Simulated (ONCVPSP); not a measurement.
# Np ONCV: all-electron and pseudo phase curves

| Item | Value |
| --- | --- |
| Element | neptunium (Np) |
| Generator | ONCVPSP 4.0.1 |
| Type | optimised norm-conserving Vanderbilt (ONCV) |
| Functional | BLYP |
| Relativity | fully relativistic |
| Frozen core | [Xe] 4f14 5d10 |
| Valence charge | 15 |
| Reference configuration | 5f3 6s2 6p6 6d2 7s2 |
| Partial waves | 6s+7s: rc 2.25 bohr, ncon 4, nbas 7, qcut 6.7 1/bohr, 2 projectors; 6p: rc 2.80 bohr, ncon 4, nbas 8, qcut 3.8 1/bohr, 2 projectors, debl 2.9 Ha; 6d: rc 4.00 bohr, ncon 4, nbas 9, qcut 4.1 1/bohr, 2 projectors, debl 0.6 Ha; 5f: rc 1.30 bohr, ncon 4, nbas 8, qcut 9.9 1/bohr, 2 projectors, debl 3 Ha |
| Local potential | polynomial inside 1.25 bohr (lpopt 4, dvloc0 6 Ha) |
| Core correction | none |

Open shells are filled in proportion to 2j + 1.

The phase is arctan(r·R′/R) of the radial function R(r), unwrapped; energies in Ha, scanned from -3 to 5 Ha. A pole is an energy at which the radial function vanishes at the test radius. The pseudo phase is shifted by a multiple of π to meet the all-electron one at the reference energy, and phase errors are pseudo minus all-electron; the curves can meet again beyond the range given. Levels narrower than the energy grid can be missing from the lists of poles.

**Question.** For each channel, where are the poles, and over which energies does the pseudopotential scatter like the atom?

**Answer.**

```tsv
channel	radius (bohr)	reference energy (Ha)	poles, all-electron	poles, pseudo	unbroken range about the reference energy with phases within 0.05 rad	phase error 1 Ha above the reference energy (rad)
s	2.28	-0.17	-1.67, 3.79	-1.67, 3.70, 4.39	below 4.2	-0.001
p3/2	2.84	-0.86	-0.68, 2.65	-0.68, 2.63, 4.42	below 3.5	-0.008
p1/2	2.84	-1.23	-1.14, 2.08	-1.14, 2.08	below 3.4	-0.005
d5/2	4.07	-0.10	0.03, 1.43, 3.69	0.03, 1.43, 3.92	below 2.2	+0.000
d3/2	4.07	-0.12	-0.01, 1.36, 3.60	-0.01, 1.41, 4.24	below 0.9	-0.010
f7/2	1.32	-0.24	2.12	2.12	the whole range	+0.000
f5/2	1.32	-0.28	1.99	1.99	the whole range	+0.000
```

Note: no bound ghost flagged; GHOST(+) flagged for d3/2 at 25.9 eV, p3/2 at 114.6 eV, s at 117.0 eV, d5/2 at 192.8 eV.

Phases in the d5/2 channel:

```csv
E (Ha),all-electron,pseudo
-2.98,1.458,1.458
-2.54,1.447,1.447
-2.10,1.433,1.433
-1.66,1.412,1.412
-1.22,1.378,1.378
-0.78,1.310,1.310
-0.34,0.985,0.985
0.10,-1.676,-1.676
0.54,-3.286,-3.286
0.98,-4.560,-4.560
1.42,-4.711,-4.710
1.86,-4.830,-4.824
2.30,-5.507,-5.304
2.74,-7.653,-7.599
3.18,-7.790,-7.768
3.62,-7.847,-7.827
4.06,-7.895,-7.866
4.50,-7.973,-7.907
4.94,-8.494,-7.977
```

The phases are scanned on a grid, which can step over a narrow ghost, so a range of agreement may be shorter than given.

Time and hardware: the ONCVPSP run behind this took 14 s of wall time on one thread (processor not recorded).
